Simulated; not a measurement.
Mo3+, configuration [Kr] 4d2.5 5p0.5 (fractional occupations, a model configuration). Method: scalar-relativistic Kohn-Sham, Wu-Cohen GGA, spin-polarised, spherical densities, finite nucleus; open shells are filled with parallel spins first (spin-orbit coupling, left out, can overturn this in heavy ions); Fermi nuclear charge, rms radius 4.4091 fm; computed with a radial shooting solver on a logarithmic mesh with Libxc functionals.

Normalised radial functions P(r) = r R(r), r in bohr:

```
   r/bohr * 4s up, o 4s down, + 4d down (the largest magnitude, 1.12, reaches the edge; | marks zero, & curves that meet)
 0.001597                             +&
 0.002441                             + &
 0.003759                             +  &
 0.005745                             +   &
 0.008849                             +    &
  0.01352                             +    *o
  0.02083                             +    &
  0.03182                             +  &
  0.04902                            &|+
  0.07491                      &      | +
   0.1154                    &        |    +
   0.1763                            &|       +
   0.2716                             |         +  &
    0.415                             |     +   &
   0.6392                &      +     |
   0.9846  &        +                 |
    1.505         +  *o               |
    2.318                 +       &   |
    3.541                          +  &
    5.455                             &
    8.335                             &
```

4s up: eigenvalue -99.827 eV, 3 radial nodes at r = 0.0446, 0.180, 0.513 bohr, <r> = 1.09 bohr, 90 % of the charge inside 1.59 bohr. 4s down: eigenvalue -97.921 eV, 3 radial nodes at r = 0.0446, 0.180, 0.513 bohr, <r> = 1.09 bohr, 90 % of the charge inside 1.58 bohr. 4d down (empty): eigenvalue -33.636 eV, 1 radial node at r = 0.524 bohr, <r> = 1.57 bohr, 90 % of the charge inside 2.42 bohr.

Cost: the run behind this took 0.28 s (wall time) on one thread (processor not recorded).
